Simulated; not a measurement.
The same ligand exchange along the group B, Al, Ga, In.

Isolated molecules relaxed with PBE0-D4/def2-TZVP; ΔE leaves out vibrations. CCSD(T)/CBS adds triple-zeta CCSD(T) − MP2 to the extrapolated MP2 energy (def2 sets, frozen cores). This one scheme is used for every species. def2 core potentials past Kr. For Ga, In outer-core shells are correlated without core-valence functions, which leaves a few kJ/mol of doubt a bond. Scalar relativity is left out up to krypton. Each species was taken in one conformer, which may not be the lowest.

Q: Order these by ΔE at CCSD(T)/CBS, lowest first. (An estimate is asked.)
A. `CCB(F)F` + `O[SiH3]` → `FB(F)O[SiH3]` + `CC`
B. `C[CH2][In]([F])[F]` + `O[SiH3]` → `[F][In]([F])[O][SiH3]` + `CC`
C. `C[CH2][Ga]([F])[F]` + `O[SiH3]` → `[F][Ga]([F])[O][SiH3]` + `CC`
D. `C[CH2][Al]([F])[F]` + `O[SiH3]` → `[F][Al]([F])[O][SiH3]` + `CC`

A: D (-1.66 eV), A (-1.28 eV), C (-0.58 eV), B (-0.33 eV).

Largest T1 diagnostic: 0.017, for `[F][In]([F])[O][SiH3]`.

Wall-clock times of runs on species here: PBE0-D4/def2-TZVP vibrational analysis (10 runs), 20 s to 2.6 min each. They ran on 2 to 4 threads of Arm Neoverse V1 or Arm Neoverse V2 (where recorded). Some shared hosts; development build.
